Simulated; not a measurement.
A set of 12 reactions (redistribution), with CCSD(T)/CBS values in kJ/mol:

```csv
reaction,ΔE
`C[S][GeH2][CH3]` + `[SiH3][O][Mg][Cl]` → `C[S][GeH]([CH3])[Cl]` + `[MgH][O][SiH3]`,118.5
`C=C([SiH3])CC` + `B[NH][AlH][Cl]` → `[SiH3][NH][AlH][Cl]` + `BC(=C)CC`,45.4
`C=N[SiH2][AlH][SiH3]` + `CO[SiH2][AlH2]` → `[AlH2][SiH2][O][AlH][SiH3]` + `C=N[SiH2]C`,-315.2
`B[BH][GeH3]` + `BC` → `C[BH][GeH3]` + `BB`,13.2
`C[SiH](Cl)N[SiH2]Cl` + `C=C[SiH](F)Br` → `C[SiH](Cl)Br` + `C=C[SiH](F)N[SiH2]Cl`,-4.7
`[SiH3]CC[SiH2]Cl` + `N=C(O)[SiH3]` → `O[SiH2]CC[SiH3]` + `N=C([SiH3])Cl`,26.8
`[F][Ge][F]` + `CS[SiH](F)S` → `C[S][Ge][F]` + `F[SiH](F)S`,-58.8
`O[SiH](F)NBS` + `CN[SiH2]O` → `O[SiH2]N[SiH](O)F` + `CNBS`,-23.7
`O[SiH](F)NBS` + `[CH3][Al]([SiH3])[Cl]` → `[CH3][Al]([Cl])[BH]S` + `O[SiH](F)N[SiH3]`,76.4
`C[SiH2][S][SbH2]` + `O[BH][GaH2]` → `O[BH][SbH2]` + `C[SiH2][S][GaH2]`,-87.0
`[CH3][GeH2][BH][AlH2]` + `[GeH3][I]` → `[CH3][GeH2][I]` + `[AlH2][BH][GeH3]`,-12.1
`C[Si](C)(N)F` + `OB(S)[SiH2][SiH3]` → `C[Si](C)(N)S` + `OB(F)[SiH2][SiH3]`,21.4
```

Computed with an electronic-structure code on PBE0-D4/def2-TZVP structures; ΔE is electronic, products minus reactants. CBS: MP2 limit from def2 TZ/QZ plus the TZ coupled-cluster correction, frozen cores. This one scheme is used for every species. Functionals use def2-TZVPP. B3LYP here is the variant with VWN-RPA as its local correlation; programs differ in this. def2 core potentials past Kr. For Br, Ga, Ge, I, Mg, Sb outer-core shells are correlated without core-valence functions, which leaves a few kJ/mol of doubt a bond. Scalar relativity is left out up to krypton. Each species was taken in one conformer, which may not be the lowest. Close contacts that the SMILES don't draw, and that count in the energies: H···Al 1.99 Å in `B[NH][AlH][Cl]`; H···Al 1.82 Å in `[AlH2][SiH2][O][AlH][SiH3]`.

**Question.** Give the mean, mean absolute and largest difference (level minus CCSD(T)/CBS, kJ/mol) for: r2SCAN-D4, B3LYP-D4, ωB97X-V, B2PLYP, PBE, PBE0, B3LYP, HF/def2-TZVPP, CCSD/def2-TZVPP, CCSD(T)/def2-TZVPP, MP2/def2-QZVPP, SCS-MP2/def2-QZVPP, MP2/CBS(def2), CCSD/CBS(def2). (An estimate is asked.)

**Answer.** The calculation gave: 
| level | mean | mean absolute | largest |
| --- | --- | --- | --- |
| r2SCAN-D4 | 0.2 | 3.7 | -12.9 |
| B3LYP-D4 | 1.7 | 4.4 | 20.3 |
| ωB97X-V | 2.5 | 4.5 | 12.5 |
| B2PLYP | 1.2 | 3.2 | 17.0 |
| PBE | 4.4 | 6.7 | 17.5 |
| PBE0 | 3.4 | 5.0 | 14.5 |
| B3LYP | 3.5 | 5.9 | 35.5 |
| HF/def2-TZVPP | 2.8 | 10.6 | 60.7 |
| CCSD/def2-TZVPP | 0.5 | 3.1 | 15.1 |
| CCSD(T)/def2-TZVPP | -0.2 | 2.3 | 6.7 |
| MP2/def2-QZVPP | -1.8 | 2.5 | -15.7 |
| SCS-MP2/def2-QZVPP | -0.7 | 1.6 | -7.1 |
| MP2/CBS(def2) | -1.8 | 2.8 | -17.8 |
| CCSD/CBS(def2) | 0.7 | 1.8 | 8.4 |

The largest T1 diagnostic in the set is 0.015, for `[F][Ge][F]` (customary mark 0.02).

CCSD(T)/CBS is a level of theory with its own doubt, and the functionals carry their triple-zeta basis error, so these figures describe this set and don't rank the functionals.

Wall times of runs on species here (3 to 15 atoms): PBE0-D4/def2-TZVPP single point (47 runs), 0.55 to 14 s each on 2 to 4 threads, plus one NVIDIA H100 GPU for 6 of the runs; B3LYP-D4/def2-TZVPP single point (47 runs), 0.75 to 17 s each on 2 to 4 threads, plus one NVIDIA H100 GPU for 6 of the runs; wB97X-V/def2-TZVPP single point (47 runs), 1.3 to 20 s each on 2 to 4 threads, plus one NVIDIA H100 GPU for 6 of the runs; MP2/def2-QZVPP single point (44 runs), 3.2 to 54 s each on 2 to 4 threads, plus one NVIDIA H100 GPU for 7 of the runs; PBE0-D4/def2-TZVP relaxation (47 runs), 2.6 s to 4 min each on 2 to 4 threads, plus one NVIDIA H100 GPU for 8 of the runs; PBE0-D4/def2-TZVP vibrational analysis (35 runs), 3.8 s to 5 min each on 2 to 4 threads, plus one NVIDIA H100 GPU for 4 of the runs. They ran on various AMD EPYC, Arm Neoverse and Intel Xeon processors (where recorded). Some hosts and some GPUs were shared, so the times are rough. The program was a development build.
